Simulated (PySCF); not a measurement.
C2H4BrFSi. Atoms are numbered in the order given.

```xyz
9

Si    -0.3607     0.2808     0.7425
F      0.8320     1.2132     1.3360
Br     0.5492    -1.3157    -0.5230
C     -1.4544     1.3594    -0.2888
C     -1.2257     2.6739    -0.4175
H     -1.0272    -0.3846     1.8844
H     -2.3044     0.9062    -0.8144
H     -0.3830     3.1601     0.0851
H     -1.8657     3.3171    -1.0313
```

Geometry optimised at B3LYP-D3(BJ)/def2-SVP. This is a generated structure with no PubChem entry under its InChIKey; it may be hypothetical. The values are those of a single conformer.

All values below come from PySCF with ωB97X/def2-TZVP.

ESP charges are fitted to the potential on shells at 1.4 to 2.0 van der Waals radii. Atomic charges (e):

| atom | meta-Löwdin | Mulliken | IAO | ESP fit | Löwdin |
|---|---|---|---|---|---|
| Si1 | 1.08 | 0.63 | 1.21 | 0.30 | -0.06 |
| F2 | -0.50 | ___ | -0.54 | -0.19 | 0.00 |
| Br3 | -0.27 | -0.20 | -0.27 | -0.12 | 0.19 |
| C4 | -0.39 | ___ | -0.48 | -0.20 | -0.32 |
| C5 | -0.19 | -0.25 | -0.24 | -0.30 | -0.18 |
| H6 | -0.11 | ___ | -0.15 | 0.00 | -0.03 |
| H7 | 0.13 | 0.14 | 0.16 | 0.16 | 0.15 |
| H8 | 0.13 | ___ | 0.16 | 0.19 | 0.13 |
| H9 | 0.13 | ___ | 0.16 | 0.16 | 0.13 |

### Question
Fill in the missing entries. (The exact figures need the calculation; the answer reports its results.)

### Answer

- F2, Mulliken: -0.32
- C4, Mulliken: -0.28
- H6, Mulliken: -0.03
- H8, Mulliken: 0.15
- H9, Mulliken: 0.14

### Question
Give the Mayer and Wiberg (Löwdin basis) orders of the bonds. (The exact figures need the calculation; the answer reports its results.)

### Answer

```tsv
bond	Mayer	Wiberg
Si1–F2	1.09	1.67
Si1–Br3	1.17	1.74
Si1–C4	1.00	1.13
C4–C5	1.88	2.20
Si1–H6	0.95	0.92
C4–H7	0.94	0.84
C5–H8	0.96	0.89
C5–H9	0.96	0.89
```
